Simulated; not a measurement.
Effect of the nuclear size on the berkelium ion Bk3+, [Rn] 5f8. Calculated with a radial shooting solver on a logarithmic mesh with Libxc functionals: Dirac Kohn-Sham, PBE, spin-unpolarised, spherical densities, finite nucleus; open shells fill j = l - 1/2 first; Fermi nuclear charge, rms radius 5.82 fm. The rms radius is varied about that value; shifts are against it.

\begin{tabular}{lrrrrrrrrr}
rms radius (fm) & total energy shift (eV) & density at nucleus (e/bohr^3) & 1s1/2 shift (meV) & 2s1/2 shift (meV) & 5p1/2 shift (meV) & 6s1/2 shift (meV) & 6p1/2 shift (meV) & 5f7/2 shift (meV) & 7s1/2 (empty) shift (meV) \\ \hline
4.7278 & -205 & 1.08e+07 & -78000 & -13900 & -18.2 & -49.0 & -2.71 & 4.10 & -8.56 \\
5.6001 & -41.7 & 9.685e+06 & -15900 & -2830 & -3.72 & -9.98 & -0.556 & 0.837 & -1.74 \\
5.8153 & 0 & 9.453e+06 & 0.000 & 0.000 & 0.000 & 0.000 & 0.000 & 0.000 & 0.000 \\
6.1933 & 74.7 & 9.078e+06 & 28400 & 5060 & 6.67 & 17.8 & 0.998 & -1.50 & 3.12 \\
7.0714 & 254 & 8.333e+06 & 96900 & 17200 & 22.8 & 60.7 & 3.42 & -5.10 & 10.6 \\
\end{tabular}

Slopes of the eigenvalues against <r^2> in GHz/fm^2, as finite differences over the two radii next to the reference (eigenvalue slopes, not the field-shift constants of lines): 1s1/2 1530000, 2s1/2 273000, 5p1/2 359, 6s1/2 962, 6p1/2 53.7, 5f7/2 -80.7, 7s1/2 (empty) 168.

Time and hardware: 5 timed runs behind this needed 0.28 s of wall time each, on one thread (processor not recorded).
